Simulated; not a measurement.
Consider the substitution at a C–C bond: `NCC([SiH3])S` + H–F → `FC([SiH3])S` + CH₃NH₂.

Calculated with an electronic-structure code (gas phase, PBE0-D4/def2-TZVP geometries, no zero-point term in ΔE). CCSD(T)/CBS adds triple-zeta CCSD(T) − MP2 to the extrapolated MP2 energy (def2 sets, frozen cores). This one scheme is used for every species. Functionals use def2-TZVPP. One conformer a species, not always the lowest.

(1) Is it downhill or uphill in electronic energy at CCSD(T)/CBS, and by how much? (Best estimate.)

(2) What do these levels give: BHLYP-D4, r2SCAN0, LC-ωPBE, RPA@PBE/def2-TZVPP, CCSD(T)/def2-SVP, SCS-MP2/def2-TZVPP? (An estimate is asked.)

Largest T1 diagnostic among the species: 0.012.

Results:

(1) The calculation gave: Uphill: ΔE = +76.3 kJ/mol.

(2) The program gave: BHLYP-D4 61.4, r2SCAN0 61.8, LC-ωPBE 58.4, RPA@PBE/def2-TZVPP 66.4, CCSD(T)/def2-SVP 71.2, SCS-MP2/def2-TZVPP 75.1 kJ/mol.

From PBE to PBE0 (25 % exact exchange), in def2-TZVPP and without D4, ΔE moves by +9.7 kJ/mol. At CCSD(T), def2-SVP lies −5.1 kJ/mol from the extrapolated value and def2-TZVPP −2.0 kJ/mol. Leaving LDA and LC-ωPBE aside and taking each functional with its dispersion term where it has one, the values, not all of them listed here, spread over 23.2 kJ/mol, from BLYP-D4 to PBE-QIDH. LDA lies +19.2 kJ/mol from PBE without D4.

Wall times of runs on species here (2 to 14 atoms): BLYP-D4/def2-TZVPP single point (4 runs), 0.15 to 2.7 s each; PBE0-D4/def2-TZVP vibrational analysis (4 runs), 1.2 s to 4.2 min each. They ran on 2 to 4 threads of Arm Neoverse V1 or Intel Xeon Platinum 8488C (where recorded). Some hosts were shared with other jobs. The program was a development build.
